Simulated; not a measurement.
One change: `CC(C)(C)[O][Ge][F]` becomes `CC(C)(C)[O][Ge][Cl]`.

PBE0-D4/def2-TZVP geometries, multiplicity 1. Each molecule was computed in one conformer, which needn't be the lowest.

Scalar relativity is left out up to krypton.

```csv
property,`CC(C)(C)[O][Ge][F]`
HOMO energy (PBE0/def2-TZVPP) / eV,-7.96
HOMO–LUMO gap (ωB97M-V/def2-TZVPP) / eV,10.34
size of the dipole moment (B3LYP/def2-TZVPP) / D,1.06
size of the dipole moment (PBE/def2-TZVPP) / D,1.07
HOMO energy (B3LYP/def2-TZVPP) / eV,-7.78
HOMO–LUMO gap (B3LYP/def2-TZVPP) / eV,5.70
```

(1) What does the change do to each property? (Estimate.)

Results:

(1) The program gave:
```json
{"property": "HOMO energy (PBE0/def2-TZVPP) / eV", "`CC(C)(C)[O][Ge][Cl]`": "-7.74", "shift": "0.22"}
{"property": "HOMO–LUMO gap (ωB97M-V/def2-TZVPP) / eV", "`CC(C)(C)[O][Ge][Cl]`": "9.68", "shift": "-0.66"}
{"property": "size of the dipole moment (B3LYP/def2-TZVPP) / D", "`CC(C)(C)[O][Ge][Cl]`": "1.66", "shift": "0.60"}
{"property": "size of the dipole moment (PBE/def2-TZVPP) / D", "`CC(C)(C)[O][Ge][Cl]`": "1.69", "shift": "0.62"}
{"property": "HOMO energy (B3LYP/def2-TZVPP) / eV", "`CC(C)(C)[O][Ge][Cl]`": "-7.55", "shift": "0.23"}
{"property": "HOMO–LUMO gap (B3LYP/def2-TZVPP) / eV", "`CC(C)(C)[O][Ge][Cl]`": "5.20", "shift": "-0.50"}
```

With PBE0 the HOMO rises by 0.22 eV and the LUMO falls by 0.30 eV, so the gap narrows by about 0.52 eV. PBE moves the HOMO by 0.08 eV and ωB97M-V by 0.34 eV. Dipoles are sizes alone; their direction can turn.

B3LYP here is the variant with VWN-RPA as its local correlation; programs differ in this.

Positive LUMOs are unbound, so they and the gaps depend on the basis.

Wall times of runs on species here (16 atoms): PBE0-D4/def2-TZVPP single point (2 runs), 1.8 to 6.5 s each; B97M-V/def2-TZVPP single point (2 runs), 2.2 to 9 s each; wB97M-V/def2-TZVPP single point (2 runs), 2.8 to 9 s each; PBE0-D4/def2-TZVP relaxation (2 runs), 13 to 36 s each; PBE0-D4/def2-TZVP vibrational analysis (2 runs), 1.9 to 2.3 min each. They ran on one NVIDIA H100 GPU, with 3 to 4 threads of AMD EPYC 7R13 (where recorded). Some hosts and some GPUs were shared, so the times are rough. The program was a development build.
